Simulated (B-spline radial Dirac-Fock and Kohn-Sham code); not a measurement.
## Magnetic form factor of the 3d shell of Bh⁸⁷⁺

System: bohrium as Bh⁸⁷⁺, configuration [Ar] 3d2 (predicted ground configuration).

Level of theory: relativistic Hartree-Fock (Dirac-Fock) wave functions, averaged over the configuration; a radial finite-basis atomic code. ⟨j_K⟩ is the integral of the 3d radial density with the spherical Bessel function j_K(4πsr), s = sin θ/λ.

```
s (Å⁻¹)    ⟨j0⟩    ⟨j2⟩    ⟨j4⟩
      0  1.0000  0.0000  0.0000
   0.04  0.9998  0.0001  0.0000
   0.05  0.9998  0.0001  0.0000
   0.06  0.9997  0.0001  0.0000
   0.08  0.9994  0.0002  0.0000
    0.1  0.9990  0.0004  0.0000
   0.12  0.9986  0.0006  0.0000
   0.15  0.9978  0.0009  0.0000
   0.18  0.9969  0.0012  0.0000
   0.23  0.9949  0.0020  0.0000
   0.28  0.9925  0.0030  0.0000
   0.35  0.9883  0.0047  0.0000
   0.43  0.9824  0.0070  0.0000
   0.53  0.9734  0.0106  0.0000
   0.66  0.9590  0.0163  0.0001
   0.81  0.9389  0.0241  0.0002
      1  0.9083  0.0359  0.0006
   1.24  0.8625  0.0533  0.0013
   1.53  0.7983  0.0768  0.0028
```

Radial moments of the shell: ⟨r²⟩ = 0.01305, ⟨r⁴⟩ = 0.0002840, ⟨r⁶⟩ = 9.274e-06 in powers of bohr.

Values without a named source are computed, but for edge energies of neutral atoms, which are taken from tables.
